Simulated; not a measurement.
Energy profile

The step: CH₅FSi ([CH3][SiH2][F]) + HCl → CH₅ClSi ([CH3][SiH2][Cl]) + HF; bonds formed: Si1–Cl7, F2–H6; bonds broken: Si1–F2, H6–Cl7 (atoms numbered as in the saddle structure below).

```
atom    x (Å)    y (Å)    z (Å)
 Si1  -0.4428   0.2099  -0.5607
  F2   1.3687   0.5544  -1.2306
  H3  -0.5442  -0.5240  -1.8510
  H4  -1.6888   1.0108  -0.5315
  C5  -0.2054  -0.9896   0.8286
  H6   1.4488   1.3452  -0.5501
 Cl7   0.5343   2.1337   0.5892
  H8  -0.8722  -1.8430   0.6739
  H9   0.8205  -1.3640   0.8379
 H10  -0.4189  -0.5334   1.7943
```

Electronic energies by CCSD(T) at an estimated basis limit (MP2 extrapolated from triple and quadruple zeta, plus CCSD(T) − MP2 in triple zeta), on PBE0-D4/def2-TZVP structures; CH$_{6}$ClFSi, singlet; no counterpoise correction. Computed with an electronic-structure code (basis: def2-TZVPP and def2-QZVPP); correlated methods freeze the cores. Extrapolation: Hartree–Fock as exp(−7.88 √X), correlation as X^−2.97.

Task: Give the profile in kcal/mol, counted from the separated reactants. (To be estimated.)

Result: By the calculation:
| point | kcal/mol |
| --- | --- |
| separated: CH$_{5}$FSi (linked as [CH3][SiH2][F]; Si1, F2, H3, H4, C5, H8, H9, H10; singlet) + HCl (H6, Cl7; singlet) | 0.00 |
| start structure | -3.55 |
| saddle | 35.76 |
| end structure | 3.85 |
| separated: CH$_{5}$ClSi (linked as [CH3][SiH2][Cl]; Si1, H3, H4, C5, Cl7, H8, H9, H10; singlet) + HF (F2, H6; singlet) | 8.11 |

T1 diagnostic: at most 0.011.

For scale, one of the runs: CCSD(T)/def2-TZVPP, 230 basis functions, launched by `dft run in.yaml --threads 4 --pin off --events-out ev --progress --plain --max-ram 9574MiB`. The run took 100 s on 4 CPU threads of an Intel Xeon (shared host), with 3.8 GiB of host memory at its peak.
